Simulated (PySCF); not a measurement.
## [Cr(NCS)4]2-: what the settings change

The complex [Cr(NCS)4]2- (charge -2) contains Cr(II), shell d4. The structure is a PBE0-D3(BJ)/def2-SVP, IEF-PCM water geometry optimised for multiplicity 5; coordination nearly square planar, point group D2d, metal–donor distances 2.01 Å.

```
13

Cr    0.000    0.000    0.000
N     2.013    0.000    0.015
C     3.193    0.000    0.045
S     4.813    0.000    0.082
N    -2.013    0.000    0.015
C    -3.193    0.000    0.045
S    -4.813    0.000    0.082
N     0.000    2.013   -0.015
C     0.000    3.193   -0.045
S     0.000    4.813   -0.082
N     0.000   -2.013   -0.015
C     0.000   -3.193   -0.045
S     0.000   -4.813   -0.082
```

Method (PySCF 2.14, density fitting): CASSCF(4,5) with orbitals averaged over all microstates of the shell, strongly contracted NEVPT2 on the averaged canonical orbitals; basis x2c-TZVPall on the metal, x2c-SVPall elsewhere; spin-free X2C; IEF-PCM water; spin-orbit coupling by state interaction with the mean-field operator over all roots.

Base run: NEVPT2 ground state 5B2, next 3B2 at 18007, then 3E at 18313 cm⁻¹, B(CASSCF) 935, ζ 226 cm⁻¹, D -1.45 cm⁻¹, g 1.982 1.998 1.998, μeff(300 K) 4.89 μB.

Question: What happens with orbitals averaged over the highest spin alone?

Answer: NEVPT2 ground state 5B2, next 3B2 at 18239, then 3E at 18493 cm⁻¹, B(CASSCF) 971, ζ 233 cm⁻¹, D -1.55 cm⁻¹, g 1.980 1.997 1.997, μeff(300 K) 4.89 μB.

NEVPT2 lifts 5B1 from 16247 to 19833 cm⁻¹; on the d shell alone such lifts tend to overshoot.

Of two timed runs behind this (inputs of 13 atoms), the shorter took 43 s of wall time and the longer 53 s, on one thread of Arm Neoverse V2. The hosts were shared, so the times are rough.
